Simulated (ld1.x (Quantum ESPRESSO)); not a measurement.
**Fm (Z = 100): TM pseudisation with PBEsol, scalar-relativistic reference atom.**

ld1.x (Quantum ESPRESSO) 7.5 input, shortened:

```
&input
   title='Fm', zed=100., rel=1, dft='PBESOL', iswitch=3,
   config='[Rn] 5f12 6d0 7s2 7p0'
 /
 &inputp
   pseudotype=2, tm=.true., lloc=-1, rcloc=0.80,
   nlcc=.false.
 /
4
7S  1  0   2.00   0.00  2.70  2.70  0.0
7P  2  1   0.00   0.00  4.05  4.05  0.0
6D  3  2   0.00   0.00  4.20  4.20  0.0
5F  4  3  12.00   0.00  1.05  1.05  0.0
 &test
   configts(1)='5f12 6d0 7s2 7p0'
 /
```

* Cutoffs needed: 200 Ry and 230 Ry (the cutoffs (Ry, on a coarse ladder) from which the occupation-weighted sum of valence levels, in a spherical-Bessel basis at the reference potential, stays within 10 and 1 mRy of its value at 400 Ry)
* Ghost test: ghost states, extra bound levels that the all-electron valence spectrum of the same l lacks: s at -1085.1 eV, p at -699.8 eV, s at -338.2 eV, d at -233.9 eV, p at -135.2 eV and 1 more; a true bound ghost makes a file unfit for plane-wave use (spherical-Bessel basis up to 400 Ry, 20 bohr box)
* Configuration tests: 2 of 7 tests not solved or not reliable; not counted: 5f11 6d1 7s1 7p0 (solver errors, printed error -14.7 eV)

The calculation behind this took 5.6 s of wall time on one thread (processor not recorded).
